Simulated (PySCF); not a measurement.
A series of related molecules.

All values: CAM-B3LYP/def2-SVPD (PySCF) at PBE0-D3(BJ)/def2-SVP geometries, gas phase, one conformer each. Core orbitals are frozen in the response; Δα² is half the sum of the squared differences of the principal polarisabilities. The calculation is non-relativistic, for germanium too.

Question: Rank by mean static polarisability, highest first.
A. `C#[C][GeH2][N]=C`
B. `C#[C][GeH2][NH2]`
C. `N#[C][GeH2][C]#C`
D. `C#[C][GeH2][CH]=O`

Answer: A (10.45 Å³), D (10.06 Å³), C (9.56 Å³), B (9.00 Å³).

Question: Rank by HOMO energy, lowest first.
A. `C#[C][GeH2][CH2]F`
B. `C=[N][GeH2][C]#C`
C. `C#[C][GeH2][C]#N`
D. `[BH2][GeH2][C]#C`

Answer: C (-10.13 eV), A (-9.50 eV), D (-9.13 eV), B (-8.58 eV).

Question: Rank by vertical ionisation energy (ΔSCF), lowest first.
A. `C#[C][GeH2][CH]=O`
B. `C#[C][GeH2][NH2]`
C. `C#[C][GeH2][C]#N`
D. `C#[C][GeH2][N]=C`
E. `C#[C][GeH2][CH2]F`

Answer: D (9.35 eV), A (9.53 eV), B (9.93 eV), E (10.40 eV), C (11.14 eV).

All values together:

```tsv
SMILES	formula	μ (D)	HOMO (eV)	LUMO (eV)	α (Å³)	Δα (Å³)	electrons	α per electron (Å³)	ΔSCF removal energy (eV)
C#[C][GeH2][CH2]F	C3H5FGe	1.72	-9.50	0.81	9.71	4.06	64	0.152	10.40
C#[C][GeH2][N]=C	C3H5GeN	1.70	-8.58	0.42	10.45	4.24	62	0.169	9.35
C#[C][GeH2][NH2]	C2H5GeN	1.13	-9.03	0.64	9.00	4.02	56	0.161	9.93
C#[C][GeH2][C]#N	C3H3GeN	4.03	-10.13	0.30	9.56	4.14	60	0.159	11.14
[BH2][GeH2][C]#C	C2H5BGe	0.62	-9.13	-1.44	10.12	3.85	54	0.187	10.02
C#[C][GeH2][CH]=O	C3H4GeO	2.42	-8.60	-0.61	10.06	5.09	62	0.162	9.53
```

Conformers: `[CH:1]#[C:2][GeH2:3][CH2:4][F:5]` with C2–Ge3–C4–F5 179°; `[CH:1]#[C:2][GeH2:3][N:4]=[CH2:5]` with C2–Ge3–N4–C5 0°; `[CH:1]#[C:2][GeH2:3][NH2:4]` with C2–Ge3–N4–H -62° and 62°; `[BH2:1][GeH2:2][C:3]#[CH:4]` with H–B1–Ge2–C3 56° and -124°; `[CH:1]#[C:2][GeH2:3][CH:4]=[O:5]` with C2–Ge3–C4–O5 -166°.

Question: By how much does the ΔSCF value exceed −ε(HOMO) over the species that have both?

Answer: By 0.77 to 1.01 eV, 0.90 eV on average, over 6 species.

Cost: 6 timed runs behind this (TDDFT CAM-B3LYP/def2-SVPD; inputs of 8 to 10 atoms) took 61 s to 2.8 min of wall time each (median 1.8 min), on one thread of Arm Neoverse N1 or Arm Neoverse V1. The hosts were shared with other jobs, which can slow a run.
